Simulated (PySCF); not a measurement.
# Spin states and ions at one geometry of Ra(SH)2

PySCF 2.14.0, RKS PBE, Ra CRENBL with ECP78, S def2-SVP, H def2-SVP; non-relativistic Hamiltonian with scalar-relativistic core potentials where named; density fitting; no spin-orbit coupling; singlets restricted, open shells unrestricted. The geometry is relaxed for charge 0, singlet, vacuum:

```xyz
5

Ra   -1.7225    0.0000    0.0000
S    -0.0587    0.3722    2.3975
H     1.1652    0.1985    1.8212
S    -0.0587   -0.3722   -2.3975
H     1.1652   -0.1985   -1.8212
```

Energies count from the relaxed state; an electron taken off or put on is at rest in vacuum. Charges and spins are Mulliken's.

| state | energy (eV) | spin squared | charge on Ra1 (e) | spin on Ra1 (e) | dipole about the centre of mass (D) |
| --- | --- | --- | --- | --- | --- |
| charge 0, singlet, vacuum | 0.00 | 0.00 | 0.84 | 0.00 | 6.91 |
| charge 0, triplet, vacuum | 2.80 | 2.00 | 0.37 | 1.01 | 0.20 |
| charge -1, doublet, vacuum | -0.92 | 0.75 | -0.03 | 0.97 | 0.47 |

**Question.** What does the state charge +1, doublet, vacuum give?

**Answer.** energy (eV) 7.39, spin squared 0.75, charge on Ra1 (e) 1.24, spin on Ra1 (e) 0.01, dipole about the centre of mass (D) 2.57.

With an electron taken off (doublet) the charges change, summed by element, by Ra +0.40 e, S +0.49 e, H +0.10 e. The vertical ionisation energy is 7.39 eV, against −ε(HOMO) = 4.85 eV of the relaxed state. The level lies 2.5 eV too high, as is usual for semilocal functionals and global hybrids, which keep a self-interaction error.

With an electron put on (doublet) the charges change, summed by element, by Ra -0.86 e, S -0.07 e, H -0.07 e. The vertical electron affinity is 0.92 eV, against −ε(LUMO) = 2.49 eV of the relaxed state. The basis has no diffuse functions, which an added electron needs. The added electron's level lies above zero.

Open shells may have lower solutions than those found. Hard to converge, so the more doubtful: charge 0, triplet, vacuum; charge +1, doublet, vacuum.

Cost: 5 timed runs behind this (inputs of 5 atoms) needed 1.4 s to 1.7 min of wall time each (median 14 s), on 2 threads of Intel Xeon 6975P-C (Granite Rapids). The hosts were shared with other jobs, which can slow a run.
